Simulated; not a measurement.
CeCl$_{3}$, doublet, geometry from GFN2-xTB (such geometries of metal compounds can be far from the true shape) (core potentials on Ce); B3LYP/def2-SVP.

Starting point, a job that works:

Input for the program:
Input:
```yaml
crystal:
  periodic: [false, false, false]
  atoms:
    - {symbol: Ce, position_ang: [-0.19997989, 0.17171609, 0.49563807]}
    - {symbol: Cl, position_ang: [-1.58911817, -1.32918991, -0.90375976]}
    - {symbol: Cl, position_ang: [0.35878579, 1.86556014, -1.22465596]}
    - {symbol: Cl, position_ang: [1.91261672, -1.12222513, 0.43741526]}
basis:
  gaussian:
    orbitals: def2-SVP
hamiltonian:
  xc: b3lyp
magnetization: {spin_polarized: true, initial_magnetization: 1}
```

It converges to -1855.59163 Eh.

Edit:
```diff
 magnetization: {spin_polarized: true, initial_magnetization: 1}
+scf:
+  occupations: {method: fixed}
```

**Question.** What does the program do after this edit?

**Answer.** A plane-wave key was typed in a Gaussian-basis run. The program stops before any SCF cycle: `Error: invalid value for 'basis.gaussian': such a run doesn't read scf.occupations; remove what it names`.

Edit:
```diff
-    - {symbol: Cl, position_ang: [0.35878579, 1.86556014, -1.22465596]}
+    - {symbol: Cl, position_ang: [-0.03235019, 0.67986930, -0.02045014]}
```

**Question.** Predict the outcome of the edited job.

**Answer.** Two atoms were placed far too close. The run ends without an error, but with the wrong result: -1836.66947 Eh against -1855.59163 Eh for the correct input (18.92 Eh). Signs: <S^2> 1.50 in place of 0.75.
